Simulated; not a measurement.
All-electron atom: Fr36+ in [Kr] 4d10 4f5.

Calculated with a radial shooting solver on a logarithmic mesh with Libxc functionals: non-relativistic Kohn-Sham, LB94 model potential, spin-polarised, spherical densities, point nucleus; open shells are filled with parallel spins first (spin-orbit coupling, left out, can overturn this in heavy ions); relativity is left out, which matters for an element this heavy.

Energy parts (eV):
| part | energy |
|---|---|
| kinetic | 592931.02 |
| electron-nucleus | -1335491.28 |
| Hartree | 159502.00 |
(The LB94 potential has no energy functional, so no total or exchange-correlation energy is given.)

Orbitals (lengths in bohr, moments of r in powers of bohr; r(90%) holds 90 % of the orbital's charge):
| orbital | occ. | eigenvalue (eV) | r(90%) |
|---|---|---|---|
| 1s up | 1 | -90991.47 | 0.0309 |
| 1s down | 1 | -90991.48 | 0.0309 |
| 2s up | 1 | -16719.31 | 0.112 |
| 2s down | 1 | -16719.67 | 0.112 |
| 2p up | 3 | -16195.55 | 0.0991 |
| 2p down | 3 | -16195.80 | 0.0991 |
| 3s up | 1 | -5131.954 | 0.263 |
| 3s down | 1 | -5129.858 | 0.263 |
| 3p up | 3 | -4879.801 | 0.255 |
| 3p down | 3 | -4878.164 | 0.255 |
| 3d up | 5 | -4408.328 | 0.230 |
| 3d down | 5 | -4407.678 | 0.230 |
| 4s up | 1 | -2129.669 | 0.529 |
| 4s down | 1 | -2120.794 | 0.530 |
| 4p up | 3 | -2014.943 | 0.531 |
| 4p down | 3 | -2005.987 | 0.532 |
| 4d up | 5 | -1804.649 | 0.530 |
| 4d down | 5 | -1795.522 | 0.532 |
| 4f up | 5 | -1528.581 | 0.508 |
| 4f down | 0 | -1519.921 | 0.509 |

The highest occupied level is 4f up at -1528.6 eV. The density falls to 0.001 e/bohr^3 at r = 1.06 bohr. Spin moment in Bohr magnetons: 5. Summed over all electrons, <r^2> = 3.991 bohr^2, which gives a Langevin (diamagnetic) susceptibility term of -3.16 x 10^-6 cm^3/mol. The spin density at the nucleus is -0.76 e/bohr^3 (1s 0.03, 2s 0.64, 3s -10.94, 4s 9.51). The electron density at the nucleus is 4.742e+05 e/bohr^3. For comparison, the ionisation energy in NIST's Atomic Spectra Database is 1530 eV (theoretical). In exact Kohn-Sham theory the highest level is minus the ionisation energy, but local and semilocal functionals leave it too shallow, through self-interaction and a potential that decays too fast; potentials with the right tail come closer.

Cost: the run behind this took 0.26 s on one thread (processor not recorded).
